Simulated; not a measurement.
The numbers below are computed, except where a source is named.
Correlation energies from several functionals, in hartree. Species: No2+ [Rn] 5f14; At2+ [Hg] 6p3; K [Ar] 4s1; Am+ [Rn] 5f7 7s1; Br12+ [Ar] 3d5. Code: a radial shooting solver on a logarithmic mesh with Libxc functionals. Model: non-relativistic Kohn-Sham, exchange-only B88, spin-polarised, spherical densities, point nucleus. Every spin shell is full or empty, so the densities are truly spherical. Functionals are evaluated on that one density, not self-consistently.

functional     No2+     At2+         K      Am+    Br12+
PW92        -10.911  -8.7618   -1.4878  -9.9773  -2.3138
PZ          -10.924  -8.7683   -1.4852  -9.9808  -2.3016
Chachiyo    -10.801  -8.6674   -1.4617  -9.8667  -2.2744
PBEsol      -7.3201  -5.7761  -0.84792  -6.6364  -1.2944
LYP         -5.6076  -4.5286  -0.78082  -5.1300  -1.1369
PW91        -7.0371  -5.5404  -0.79804  -6.3707  -1.2458
OP (B88)    -5.5374  -4.4394  -0.75205  -5.0425  -1.1208
revTPSS     -6.6220  -5.2002  -0.74972  -5.9882  -1.1404
SCAN        -6.6426  -5.1909  -0.72150  -6.0111  -1.1077
B95         -8.2373  -6.4274  -0.85353  -7.4307  -1.4347

Timing: 5 timed runs behind this needed 0.19 to 0.49 s of wall time each (median 0.43 s), on one thread (processor not recorded).
